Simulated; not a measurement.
The palladium ion Pd4+, 42 electrons, occupied as [Kr] 4d6. Method: Dirac Kohn-Sham, revPBE, spin-unpolarised, spherical densities, point nucleus; open shells fill j = l - 1/2 first; computed with a radial shooting solver on a logarithmic mesh with Libxc functionals.

Unscreened Slater integrals over Kohn-Sham orbitals (eV). Large and small components are both included. Empty in this configuration: 5s1/2.

\begin{tabular}{lr}
integral & value \\ \hline
F0(4d5/2,4d5/2) & 19.588 \\
F2(4d5/2,4d5/2) & 9.9473 \\
F4(4d5/2,4d5/2) & 6.5692 \\
F0(4d5/2,4d3/2) & 19.674 \\
F2(4d5/2,4d3/2) & 9.9887 \\
G2(4d5/2,4d3/2) & 9.9835 \\
G4(4d5/2,4d3/2) & 6.5934 \\
F0(4d5/2,4p3/2) & 21.439 \\
F2(4d5/2,4p3/2) & 10.801 \\
G1(4d5/2,4p3/2) & 13.657 \\
G3(4d5/2,4p3/2) & 8.4111 \\
F0(4d5/2,4p1/2) & 21.661 \\
G3(4d5/2,4p1/2) & 8.3535 \\
F0(4d5/2,5s1/2) & 12.956 \\
G2(4d5/2,5s1/2) & 2.1447 \\
F0(4d3/2,4d3/2) & 19.762 \\
F2(4d3/2,4d3/2) & 10.032 \\
F0(4d3/2,4p3/2) & 21.554 \\
F2(4d3/2,4p3/2) & 10.883 \\
G1(4d3/2,4p3/2) & 13.783 \\
G3(4d3/2,4p3/2) & 8.4918 \\
F0(4d3/2,4p1/2) & 21.780 \\
G1(4d3/2,4p1/2) & 13.730 \\
F0(4d3/2,5s1/2) & 12.977 \\
G2(4d3/2,5s1/2) & 2.0974 \\
F0(4p3/2,4p3/2) & 23.947 \\
F2(4p3/2,4p3/2) & 12.615 \\
F0(4p3/2,4p1/2) & 24.266 \\
G2(4p3/2,4p1/2) & 12.746 \\
F0(4p3/2,5s1/2) & 13.383 \\
G1(4p3/2,5s1/2) & 1.0907 \\
F0(4p1/2,4p1/2) & 24.601 \\
F0(4p1/2,5s1/2) & 13.432 \\
G1(4p1/2,5s1/2) & 1.0497 \\
F0(5s1/2,5s1/2) & 10.854 \\
\end{tabular}

Timing: the run behind this took 0.19 s of wall time on one thread (processor not recorded).
